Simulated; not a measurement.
Relaxation of a periodic cell of 20 atoms, H$_{13}$O$_{6}$F (contents 6 H2O + 1 HF, density as packed 1.10 g/cm³ with natural masses), to a largest force component of 0.3 eV/Å in at most 15 steps.

All numbers below come from DFT PBE-D3(BJ), scalar-relativistic, plane waves, PAW. Settings: cutoff 420 eV, k mesh 1x1x1, fermi-dirac smearing 0.02 eV, no spin polarisation.

```xyz
20
Lattice="5.7750 0.0000 0.0000 0.0000 5.7750 0.0000 0.0000 0.0000 5.7750" Properties=species:S:1:pos:R:3
O 2.750 3.935 0.839
H 3.037 4.456 0.075
H 3.294 3.135 0.794
O 5.298 0.947 5.841
H 4.510 1.496 5.964
H 4.956 0.130 5.449
O 4.320 5.312 1.984
H 4.129 4.600 2.613
H 3.762 6.044 2.284
O 1.420 2.983 2.894
H 1.387 3.756 2.312
H 1.419 2.230 2.285
O 4.789 2.525 2.540
H 4.703 2.239 3.462
H 5.334 1.837 2.131
O 0.749 4.370 4.897
H 0.756 5.036 4.194
H 0.255 3.631 4.515
F 1.741 0.545 5.795
H 2.093 0.548 4.930
```

Q: Where does it end, and by what steps?

A: The run ended unconverged. Limits of this set-up: coarse k mesh. After 14 steps the energy has fallen by 4.801 eV; H12 moved furthest, 1.17 Å.

```tsv
step	energy less start (eV)	largest force component (eV/Å)	accepted
0	0.0000	1.869	yes
1	-1.2651	1.547	yes
2	-1.9239	2.156	yes
3	-2.4759	1.395	yes
4	-2.7614	1.685	yes
5	-3.0221	1.230	yes
6	-3.3071	1.192	yes
7	-3.5321	0.819	yes
8	-3.7615	0.865	yes
9	-4.0180	0.596	yes
10	-4.2455	0.435	yes
11	-4.4067	0.448	yes
12	-4.5554	0.317	yes
13	-4.6601	0.864	yes
14	-4.8010	1.296	yes
```

```xyz
20
Lattice="5.7750 0.0000 0.0000 0.0000 5.7750 0.0000 0.0000 0.0000 5.7750" Properties=species:S:1:pos:R:3
O 2.783 3.562 0.903
H 2.824 4.418 0.414
H 3.609 3.059 0.652
O 4.483 1.379 5.566
H 3.623 0.885 5.558
H 5.160 0.689 5.715
O 5.045 5.510 2.093
H 4.278 4.910 2.134
H 4.685 6.429 2.305
O 1.308 2.899 2.948
H 1.871 3.195 2.166
H 1.860 2.215 3.368
O 4.410 2.135 3.027
H 4.455 1.902 3.988
H 5.315 2.469 2.862
O 0.470 4.921 4.304
H 0.039 5.290 3.457
H 0.863 4.068 3.930
F 2.217 0.132 5.517
H 1.403 -0.312 4.893
```

The run took 17 s on 1 CPU thread of a shared host.
